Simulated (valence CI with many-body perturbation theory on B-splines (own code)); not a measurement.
## Th⁷⁷⁺ in three bases

Calculated by configuration interaction combined with many-body perturbation theory (CI+MBPT): three valence electrons over a frozen Dirac-Fock core [Ne], radial functions for each j: 9 s, 9 p, 8 d, 6 f, 3 g, 1 h, with the one-electron correlation potential Σ1 (screened to all orders), the two-electron term Σ2, the three-electron term Σ3, Breit, model QED; selected single and double excitations, second order for the rest, scaled by the run's own slope (own B-spline code, finite nucleus).

The last digits are not significant, and no measured levels were compared; by estimate large intervals hold to a few tenths of a per cent, small ones and those within an open d or f shell to about a per cent.

The reference run has the lowest level (3s^2 3p1/2) J=1/2 and an ionisation energy of 10972.4 eV. Its largest variational space holds 8360 state functions.

Levels are named by their leading jj configuration (3d3/2^4 stands for four electrons in 3d with j = 3/2), which in mixed levels can hold well under half, so a name can repeat and another be missing. Letters in brackets count levels of one name in rising energy.

Changed runs:
A. basis 6 s, 6 p, 5 d, 3 f, 1 g
B. basis 5 s, 5 p, 4 d, 2 f

Excitation energies of the reference run in cm⁻¹, and shifts in cm⁻¹:

| Level | Reference | A | B |
| --- | --- | --- | --- |
| (3s 3p1/2^2) J=1/2 | 1883260 | -75 | -138 |
| (3s^2 3p3/2) J=3/2 | 7618060 | -42 | -123 |
| (3s 3p1/2 3p3/2) J=3/2 [a] | 9169530 | -251 | -739 |
| (3s 3p1/2 3p3/2) J=5/2 | 9364560 | -59 | -205 |
| (3s 3p1/2 3p3/2) J=3/2 [b] | 9547610 | -49 | -161 |
| (3s 3p1/2 3p3/2) J=1/2 | 9679860 | -32 | -12 |
| (3s^2 3d3/2) J=3/2 | 10076900 | +287 | +923 |
| (3s 3p1/2 3d3/2) J=3/2 [a] | 11317700 | -156 | -480 |
| (3p1/2^2 3p3/2) J=3/2 | 11482700 | -122 | -265 |
| (3s 3p1/2 3d3/2) J=5/2 | 11539700 | +86 | +140 |
| (3s^2 3d5/2) J=5/2 | 11581600 | +240 | +631 |
| (3s 3p1/2 3d3/2) J=1/2 | 11828400 | +186 | +497 |
| Ionisation energy (eV) | 10972.4 | -0.022 | -0.08 |

Timing: 3 timed runs behind this took 9.3 to 17 s of wall time each, on one thread of Arm Neoverse V1. The hosts were shared with other jobs.
